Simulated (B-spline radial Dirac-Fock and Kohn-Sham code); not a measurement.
**Kohn-Sham estimates against Dirac-Fock for the levels of Ra⁷⁺**

System: Ra⁷⁺, [Xe] 4f14 5d10 6s2 6p1.

The density-functional columns are spherical, spin-unpolarised Dirac-Kohn-Sham results without Breit or QED terms: −ε is minus the orbital energy of the initial state and ΔSCF the difference of two total energies. The reference in the last column comes from relaxed Dirac-Fock hole states (ΔSCF) with Breit and QED corrections and a finite nucleus. All numbers are from a radial finite-basis atomic code, in eV; a selection of levels is shown. For the 1s level of heavy atoms much of the gap between ΔSCF and the reference is the Breit and QED part, -629.9 eV here; for other levels the error of the functional can be larger.

```
     level    PBE −ε  PBE ΔSCF    LDA −ε  LDA ΔSCF  Dirac-Fock
    K (1s)  103983.1  104706.0  103905.3  104625.6    104003.1
   L1 (2s)   19158.7   19298.4   19146.4   19286.5     19331.7
L2 (2p1/2)   18464.0   18645.6   18458.0   18639.8     18577.1
L3 (2p3/2)   15388.9   15534.2   15386.1   15531.7     15537.6
   M1 (3s)    4812.9    4857.7    4809.7    4854.6      4922.0
M2 (3p1/2)    4494.4    4542.7    4493.1    4541.5      4582.5
M3 (3p3/2)    3794.4    3836.9    3794.0    3836.6      3884.1
M4 (3d3/2)    3276.6    3327.2    3276.9    3327.6      3343.0
M5 (3d5/2)    3131.4    3180.0    3131.7    3180.4      3200.3
   N1 (4s)    1241.8    1264.0    1240.2    1262.5      1307.3
N2 (4p1/2)    1099.7    1122.0    1099.0    1121.3      1156.1
N3 (4p3/2)     921.5     942.2     920.7     941.5       976.8
N4 (4d3/2)     691.4     712.1     691.4     712.1       733.3
N5 (4d5/2)     658.3     678.6     658.2     678.6       700.0
N6 (4f5/2)     357.2     377.8     357.7     378.3       378.9
N7 (4f7/2)     348.9     369.4     349.4     369.9       371.0
   O1 (5s)     321.4     334.2     321.7     334.5       347.6
O2 (5p1/2)     268.3     280.8     268.8     281.2       289.0
O3 (5p3/2)     229.0     240.6     229.0     240.7       249.8
O4 (5d3/2)     151.3     161.9     151.5     162.1       161.3
O5 (5d5/2)     145.6     156.0     145.8     156.1       155.7
   P1 (6s)     107.5     114.7     108.1     115.3       111.8
 P2,3 (6p)     85.62     91.82     86.17     92.38       90.91
```

Q: Order the estimates of the K (1s) level by their distance from the Dirac-Fock value, nearest first.
A. LDA ΔSCF
B. PBE −ε
C. LDA −ε
D. PBE ΔSCF

A: B (20.0 eV), C (97.7 eV), A (622.5 eV), D (703.0 eV).

An eigenvalue near the reference for a deep level is a cancellation of errors: it lacks relaxation, carries self-interaction and omits Breit and QED terms.

Values without a named source are computed, but for edge energies of neutral atoms, which are taken from tables.

One of the runs behind this took 13 s of wall time on one thread of Arm Neoverse V1. The host was shared with other jobs, which can slow a run.
